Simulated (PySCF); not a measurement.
²⁹Si chemical shifts

Calculated, not measured (PySCF 2.14): geometry from GFN2-xTB, shieldings: GIAO PBE0/pcSseg-1. Gas phase, equivalent nuclei averaged, no relativistic terms, single conformer.

Shieldings were converted by a linear fit to measured shifts: ²⁹Si (scatter 8.9 ppm rms, 25.8 ppm with the 6 outliers that the fit left out vs TMS, solution or neat liquid). Occasional misses reach two or three times the rms, and more in compound classes unlike the fitted ones.

Question: Give the ²⁹Si shifts of `CC(C)[SiH2]/C(F)=C/C=O`, `C[C@@H]([SiH3])[Si@@](N)(C=O)C[SiH3]`, `CC/C(F)=C1\CO[SiH2]C1`.

Answer: 
| compound | environment | δ (ppm) |
| --- | --- | --- |
| CC(C)[SiH2]/C(F)=C/C=O | silicon bonded to 2 C, 2 H | -35.9 |
| [CH3:1][C@@H:2]([SiH3:3])[Si@@:4]([NH2:5])([CH:6]=[O:7])[CH2:8][SiH3:9] | Si4: silicon bonded to 3 C, N | -23.0 |
| [CH3:1][C@@H:2]([SiH3:3])[Si@@:4]([NH2:5])([CH:6]=[O:7])[CH2:8][SiH3:9] | Si3: silicon bonded to C, 3 H | -64.4 |
| [CH3:1][C@@H:2]([SiH3:3])[Si@@:4]([NH2:5])([CH:6]=[O:7])[CH2:8][SiH3:9] | Si9: silicon bonded to C, 3 H | -70.1 |
| CC/C(F)=C1\CO[SiH2]C1 | silicon bonded to C, O, 2 H, in a 5-membered ring | -2.9 |

Question: Match the shifts 2.3, -21.7, -35.3, -52.5 ppm to `C=C1CO[C@@H](CF)C[SiH2]1`, `F[C@@H]1CCC=C[C@H]1O[SiH3]`, `FCC[SiH2]O[C@]12C[C@H]1C2`, `CC(C)=C(C=O)C[SiH2]F`.

Answer: 2.3: CC(C)=C(C=O)C[SiH2]F (silicon bonded to C, F, 2 H); -21.7: FCC[SiH2]O[C@]12C[C@H]1C2 (silicon bonded to C, O, 2 H); -35.3: F[C@@H]1CCC=C[C@H]1O[SiH3] (silicon bonded to O, 3 H); -52.5: C=C1CO[C@@H](CF)C[SiH2]1 (silicon bonded to 2 C, 2 H, in a 6-membered ring).

Run times: 7 timed runs behind this (PBE0/pcSseg-1 NMR shielding; inputs of 20 to 24 atoms) needed 37 s to 1.7 min of wall time each (median 78 s), on one thread of various Arm Neoverse processors. The hosts were shared with other jobs, which can slow a run.
